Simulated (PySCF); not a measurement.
One formula, C6H9F, several structures.

PySCF, wB97X-D/def2-SVPD, density fitting, gas phase; each molecule at its own PBE0-D3(BJ)/def2-SVP geometry, one conformer. Singlet excitations by full TDDFT with frozen cores, triplets by Tamm–Dancoff TDDFT and ionisation energies by ΔSCF, from the lowest of the holes tried. 

Torsions of the conformers computed, which needn't be the lowest (atom-mapped SMILES):
- `[CH2:1]=[C:2]([CH3:3])/[CH:4]=[CH:5]/[CH2:6][F:7]`: C1–C2–C4–C5 180°, C4–C5–C6–F7 0°
- `[CH2:1]=[C:2]1[CH2:3][CH2:4][C@@H:5]1[CH2:6][F:7]`: C4–C5–C6–F7 70°
- `[CH3:1][CH2:2][C@H:3]([F:4])[C:5]1=[CH:6][CH2:7]1`: C1–C2–C3–F4 -170°, C2–C3–C5–C6 121°
- `[CH2:1]=[CH:2]/[C:3](=[CH:4]/[CH3:5])[CH2:6][F:7]`: C1–C2–C3–C4 177°, C2–C3–C6–F7 61°
- `[CH2:1]=[C:2]([CH3:3])/[CH:4]=[CH:5]\[CH2:6][F:7]`: C1–C2–C4–C5 180°, C4–C5–C6–F7 169°
- `[CH2:1]=[CH:2]/[C:3](=[CH:4]\[CH3:5])[CH2:6][F:7]`: C1–C2–C3–C4 -179°, C2–C3–C6–F7 180°
- `[CH2:1]=[C:2]=[CH:3][CH2:4][C@H:5]([CH3:6])[F:7]`: C2–C3–C4–C5 -105°, C3–C4–C5–C6 -62°

The conformers of `C[C@@H]1CC=C[C@@H]1F` and `F[C@]12CC[C@H](C1)C2` aren't listed.

Reference: `C=C(C)/C=C/CF`, with HOMO energy -8.37 eV, LUMO energy 0.92 eV, lowest singlet excitation 5.77 eV, lowest triplet excitation 3.28 eV, mean polarisability 80.5 au and vertical ionisation energy 8.52 eV.

Changes against it:

```json
{"molecule": "F[C@H]1CC12CCC2", "Δ electronic energy (kcal/mol)": "+10.1", "Δ HOMO energy (eV)": "-1.14", "Δ LUMO energy (eV)": "+1.54", "Δ lowest singlet excitation (eV)": "+2.04", "Δ lowest triplet excitation (eV)": "+4.29", "Δ mean polarisability (au)": "-13.2", "Δ vertical ionisation energy (eV)": "+1.23"}
{"molecule": "CC[C@H](F)C1=CC1", "Δ electronic energy (kcal/mol)": "+31.2", "Δ HOMO energy (eV)": "-0.59", "Δ LUMO energy (eV)": "+0.91", "Δ lowest singlet excitation (eV)": "+0.64", "Δ lowest triplet excitation (eV)": "+0.97", "Δ mean polarisability (au)": "-9.9", "Δ vertical ionisation energy (eV)": "+0.77"}
{"molecule": "C=C/C(=C/C)CF", "Δ electronic energy (kcal/mol)": "+2.8", "Δ HOMO energy (eV)": "-0.05", "Δ LUMO energy (eV)": "-0.04", "Δ lowest singlet excitation (eV)": "-0.01", "Δ lowest triplet excitation (eV)": "-0.01", "Δ mean polarisability (au)": "0.0", "Δ vertical ionisation energy (eV)": "+0.06"}
{"molecule": "C=C(C)/C=C\\CF", "Δ electronic energy (kcal/mol)": "+4.4", "Δ HOMO energy (eV)": "-0.08", "Δ LUMO energy (eV)": "-0.18", "Δ lowest singlet excitation (eV)": "-0.14", "Δ lowest triplet excitation (eV)": "-0.10", "Δ mean polarisability (au)": "-0.9", "Δ vertical ionisation energy (eV)": "+0.09"}
{"molecule": "C[C@@H]1[C@H](F)C12CC2", "Δ electronic energy (kcal/mol)": "+16.6", "Δ HOMO energy (eV)": "-1.17", "Δ LUMO energy (eV)": "+1.42", "Δ lowest singlet excitation (eV)": "+1.91", "Δ lowest triplet excitation (eV)": "+4.16", "Δ mean polarisability (au)": "-11.7", "Δ vertical ionisation energy (eV)": "+1.24"}
{"molecule": "F[C@]12CC[C@H](C1)C2", "Δ electronic energy (kcal/mol)": "-11.3", "Δ HOMO energy (eV)": "-2.03", "Δ LUMO energy (eV)": "+1.42", "Δ lowest singlet excitation (eV)": "+2.98", "Δ lowest triplet excitation (eV)": "+5.34", "Δ mean polarisability (au)": "-15.2", "Δ vertical ionisation energy (eV)": "+2.12"}
{"molecule": "C=C/C(=C\\C)CF", "Δ electronic energy (kcal/mol)": "+2.1", "Δ HOMO energy (eV)": "-0.03", "Δ LUMO energy (eV)": "-0.12", "Δ lowest singlet excitation (eV)": "-0.12", "Δ lowest triplet excitation (eV)": "-0.06", "Δ mean polarisability (au)": "-0.5", "Δ vertical ionisation energy (eV)": "+0.03"}
{"molecule": "C=C=CC[C@H](C)F", "Δ electronic energy (kcal/mol)": "+11.8", "Δ HOMO energy (eV)": "-0.98", "Δ LUMO energy (eV)": "+0.89", "Δ lowest singlet excitation (eV)": "+0.09", "Δ lowest triplet excitation (eV)": "+1.32", "Δ mean polarisability (au)": "-2.3", "Δ vertical ionisation energy (eV)": "+1.04"}
```

Rows whose labels were lost:

| row | Δ electronic energy (kcal/mol) | Δ HOMO energy (eV) | Δ LUMO energy (eV) | Δ lowest singlet excitation (eV) | Δ lowest triplet excitation (eV) | Δ mean polarisability (au) | Δ vertical ionisation energy (eV) |
| --- | --- | --- | --- | --- | --- | --- | --- |
| P | +16.3 | -1.17 | +1.50 | +2.20 | +4.36 | -11.5 | +1.25 |
| Q | +4.9 | -0.82 | +0.74 | +1.11 | +1.00 | -9.2 | +0.91 |
| R | -16.2 | -0.87 | +0.90 | +1.17 | +1.08 | -11.9 | +0.99 |

Task: Which row belongs to which of `C=C1CC[C@@H]1CF`, `C[C@@H]1[C@@H](F)C12CC2` and `C[C@@H]1CC=C[C@@H]1F`?

Result: P = `C[C@@H]1[C@@H](F)C12CC2`, Q = `C=C1CC[C@@H]1CF` and R = `C[C@@H]1CC=C[C@@H]1F`. P and Q are told apart most clearly by the lowest triplet excitation (+4.36 against +1.00 eV); P and R are told apart most clearly by the lowest triplet excitation (+4.36 against +1.08 eV); Q and R are told apart most clearly by the electronic energy (+4.9 against -16.2 kcal/mol); P comes close to the labelled row of `C[C@@H]1[C@H](F)C12CC2` in every column.

Task: Fit a straight line for the change of the lowest triplet excitation against that of the lowest singlet excitation over the labelled rows, and test it on P, Q and R.

Result: Over the 8 labelled rows the slope is 1.81 eV/eV, the intercept +0.32 eV, r = 0.98 and the standard error 0.5 eV. P: predicted +4.30, computed +4.36 eV; Q: predicted +2.33, computed +1.00 eV; R: predicted +2.43, computed +1.08 eV. The mean miss is 0.91 eV, against 1.4 eV for guessing the labelled rows' mean: the line helps only a little.

wB97X-D is run here without its empirical dispersion term; that term would change no orbital, density or response property at a fixed geometry.

Time and hardware: 12 timed runs behind this (TDDFT wB97X-D/def2-SVPD; inputs of 16 atoms) took 59 s to 6.6 min of wall time each (median 2 min), on one thread of various Arm Neoverse and Intel Xeon processors (where recorded). Some hosts were shared with other jobs.
